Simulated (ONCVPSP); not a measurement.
What one change does to a pseudopotential (U (Z = 92), ONCV)

U, optimised norm-conserving Vanderbilt (ONCV), made with ONCVPSP 4.0.1 (PBE, scalar-relativistic). Core [Xe] 4f14 5d10, reference 5f3 6s2 6p6 6d2 7s1. Waves: 6s+7s: rc 2.35 bohr, ncon 4, nbas 7, qcut 5.5 1/bohr, 2 projectors; 6p: rc 1.95 bohr, ncon 5, nbas 10, qcut 4.9 1/bohr, 2 projectors, debl 1.6 Ha; 6d: rc 3.80 bohr, ncon 4, nbas 9, qcut 3.8 1/bohr, 2 projectors, debl 0.7 Ha; 5f: rc 1.15 bohr, ncon 4, nbas 7, qcut 8.4 1/bohr, local. Local part: the f channel. Core correction: polynomial model core, fcfact 0.7.

Change: all radii but the core radius scaled by about 1.08 (s 2.54, p 2.10, d 4.10, f 1.24 bohr).

Cutoffs: the cutoffs (Ha) at which the residual kinetic energy of the hardest occupied pseudo-wave falls to 1 and 0.1 mHa per electron; they do not see the model core or the augmentation charge, which bear on the density cutoff. Errors are all-electron minus pseudo energies relative to the spin-unpolarised reference configuration.

Problem. How do hardness, ghosts and transferability respond?

Solution. The potential gets softer (138 Ha and 159 Ha → 117 Ha and 136 Ha); the bound ghosts move from p, s to d, p, s; of the 4 tests that both files solve, the error grows in 0 and shrinks in 3 by more than 15 % and 0.3 meV (median size 5.3 → 3.6 meV). A larger radius leaves more room for a smooth pseudo-wave, so fewer plane waves are needed. That the errors move this way runs against the usual rule that smaller radii transfer better.

| quantity | base | changed |
| --- | --- | --- |
| cutoff, loose | 138 Ha | 117 Ha |
| cutoff, tight | 159 Ha | 136 Ha |
| loose cutoff by channel | s 10 Ha, p 14 Ha, d 4.4 Ha, f 138 Ha | s 9.2 Ha, p 12 Ha, d 4.2 Ha, f 117 Ha |
| bound ghosts | s, p | s, p, d |
| GHOST(+) flags under 300 eV | d at 68.8 eV, s at 120.7 eV | none |
| error for 5f3 6s2 6p6 6d1 7s2, meV [ΔE -1.97 eV] | -2.7 | -2.2 |
| error for 5f3 6s2 6p6 6d1 7s1, meV [ΔE 4.73 eV] | -3.7 | -2.3 |
| error for 5f3 6s2 6p6 6d1 7s0, meV [ΔE 16.78 eV] | -7.0 | -4.9 |
| error for 5f4 6s2 6p6 6d1 7s0, meV [ΔE 6.00 eV] | -98 | -95 |
| rms error of d²Exc/dni dnj with the model core, mHa | 0.81 | 1.05 |

 A true bound ghost makes a file unfit for plane-wave use even where its test errors are small: the radial tests pick states by their node count and pass the ghost by.

Of two timed runs behind this, the shorter took 5.3 s of wall time and the longer 5.4 s, on one thread (processor not recorded).
